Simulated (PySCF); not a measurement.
**CH3CuNP: core ionisation energies**

Compound: Cu(PH3)(CN), CH3CuNP (singlet state).
Bonds: Cu1–P2, Cu1–C6, C6–N7. Hydrogens: H3, H4, H5 on P2.

Method: delta-SCF UKS SCAN, pcX-2 on the ionised atom (unc-x2c-TZVPall on a metal), pcseg-1 elsewhere, spin-free X2C in PySCF 2.14.0. These are vertical core ionisation energies against the vacuum level, from separate self-consistent calculations with and without the core hole.

List the computed XPS lines with their assignment.

| atom(s) | environment | level | binding energy (eV) | 2p1/2 (eV) | count |
| --- | --- | --- | --- | --- | --- |
| P2 | phosphorus bonded to Cu and 3 H | P 2p3/2 | 138.85 | 139.74 | 1 |
| C6 | carbon bonded to Cu and N | C 1s | 289.92 | – | 1 |
| N7 | nitrogen bonded to C | N 1s | 403.27 | – | 1 |
| Cu1 | copper bonded to C and P | Cu 2p3/2 | 939.02 | 959.67 | 1 |
| P2 | phosphorus bonded to Cu and 3 H | P 1s | 2152.49 | – | 1 |

Which photon energy gives electrons from C 1s of C6 a kinetic energy of 150 eV, and what is their de Broglie wavelength?

hν = 289.92 + 150 = 439.92 eV, recoil neglected; λ = 12.264 Å/√(E/eV) = 1.00 Å.

What is the longest wavelength that can ionise C 1s of C6 vertically?

λ = hc/E = 12398.42 eV Å / 289.92 eV = 42.765 Å.

For 2p shells one spin-free hole was relaxed; a mean-field spin–orbit operator and the ground-state splitting of the three 2p orbitals were then diagonalised within the shell. The shell's mean is (2 × 2p3/2 + 2p1/2)/3, and the degeneracies 2j + 1 give areas of 2:1. 2p1/2 minus 2p3/2 (ligand field included): Cu 20.65 eV, P 0.89 eV. Satellites of the metal's 2p lines aren't described. Geometry: PBE0-D3(BJ)/def2-SVP; no solvent, vibrations or thermal averaging. Metal 2p energies of this one-determinant scheme are less reliable than its 1s energies.

Hardware: an Arm Neoverse V1 with one thread, no GPU, shared host. Cost: 21 s.
